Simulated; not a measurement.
Question: Charge is removed step by step from the 6s down level of Cf2+, starting from [Xe] 4f14 5d10 5f10 6s(up 1, down 1) 6p6. All-electron calculation, scalar-relativistic Kohn-Sham, PBE, spin-polarised, spherical densities, finite nucleus; open shells are filled with parallel spins first (spin-orbit coupling, left out, can overturn this in heavy ions); Fermi nuclear charge, rms radius 5.84 fm (estimated from 0.836 A^(1/3) + 0.57 fm). Program: a radial shooting solver on a logarithmic mesh with Libxc functionals. At the starting occupation the eigenvalue is -69.256 eV. Estimate the energy to remove one whole electron from this level, the eigenvalue at the end, and how far E(n) bends from a straight line.

Answer: Delta-SCF 75.779 eV; final eigenvalue -82.629 eV; the deviation from the straight line is -1.673 eV at 0.5 electron removed, the largest on the grid computed. Slater's transition state (half an electron removed) gives 75.824 eV. Integrating minus the eigenvalue over the occupation (Janak's theorem) gives 75.863 eV. In this scalar-relativistic scheme the density is built from large components alone, so the theorem holds only approximately. The mean slope of the eigenvalue, de/dn, is 13.4 eV per electron.

Cost: 9 timed runs behind this needed 0.25 to 0.27 s of wall time each (median 0.26 s), on one thread (processor not recorded).
